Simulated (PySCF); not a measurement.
Au(NCMe)(CN), C₃H₃AuN₂ (singlet state).
Cartesian coordinates in Å at the PBE0-D3(BJ)/def2-SVP level; atoms count from 1:
```
atom  x, y, z in Å
Au1    0.0177    0.0019   -2.1938
N2     0.0195   -0.0047   -0.1694
C3     0.0051   -0.0044    0.9826
C4    -0.0107   -0.0048    2.4282
H5    -0.9248    0.4870    2.7909
H6     0.8663    0.5373    2.8103
H7     0.0143   -1.0391    2.8005
C8     0.0095    0.0104   -4.1429
N9     0.0031    0.0164   -5.3063
```

Theory: PySCF 2.14.0, density-fitted response routines, TDDFT CAM-B3LYP/def2-SVPD, vertical, gas phase, core orbitals frozen in the response, def2 core potentials past Kr. Spin–orbit coupling is left out.

Frontier orbitals with the atoms that hold most of them (Löwdin shares over 4%, at most four atoms; ? is withheld):

```json
{"orbital": "LUMO+2", "ε (eV)": "-0.01", "atoms": "C4 35%, C3 26%, H6 9%, H5 9%"}
{"orbital": "LUMO+1", "ε (eV)": "-0.29", "atoms": "C3 28%, N2 28%, Au1 18%, C4 10%"}
{"orbital": "LUMO", "ε (eV)": "-0.29", "atoms": "C3 28%, N2 28%, Au1 18%, C4 10%"}
{"orbital": "HOMO", "ε (eV)": "-9.17", "atoms": "?"}
{"orbital": "HOMO-1", "ε (eV)": "-9.22", "atoms": "N9 43%, C8 30%, Au1 23%"}
{"orbital": "HOMO-2", "ε (eV)": "-9.22", "atoms": "N9 43%, C8 30%, Au1 23%"}
{"orbital": "HOMO-3", "ε (eV)": "-10.44", "atoms": "Au1 99%"}
```

(1) Which atoms hold the HOMO, and with what shares?

## Answers

(1) Au1 (bonded to C and N) 69%; C8 (bonded to Au and N) 19%; N9 (bonded to C) 10%.

Within 0.005 eV of a neighbour in this list lie HOMO-2/HOMO-1 and LUMO/LUMO+1.

Q: How does S1 compare with the orbital gap of 8.88 eV?

A: S1 is at 5.84 eV (f = 0.047), 3.04 eV below the gap, made of HOMO→LUMO/LUMO+1 (≥89%). S1/S2 lie within about 0.01 eV of each other. 

For S1 the Löwdin share of gold is 69% in HOMO and 18% in LUMO.

Next come S2 at 5.84 eV (f 0.047), HOMO→LUMO/LUMO+1 (≥89%); S3 at 5.88 eV (f 0.0000), HOMO-2/HOMO-1→LUMO/LUMO+1 (≥68%); S4 at 5.96 eV (f 0.0001), HOMO-2/HOMO-1→LUMO/LUMO+1 (≥79%); S5 at 5.96 eV (f 0.0001), HOMO-2/HOMO-1→LUMO/LUMO+1 (≥79%).

Orbitals of the list HOMO-3 to LUMO+2 that lie within 0.01 eV of each other are written together with a slash and their weights summed (≥ marks a lower bound); for degenerate orbitals outside that list single weights are arbitrary.

Löwdin shares depend on the basis, the more so with diffuse functions.

Cost: the TDDFT CAM-B3LYP/def2-SVPD run behind this (9 atoms in its input) took 2 min of wall time on one thread (processor not recorded).
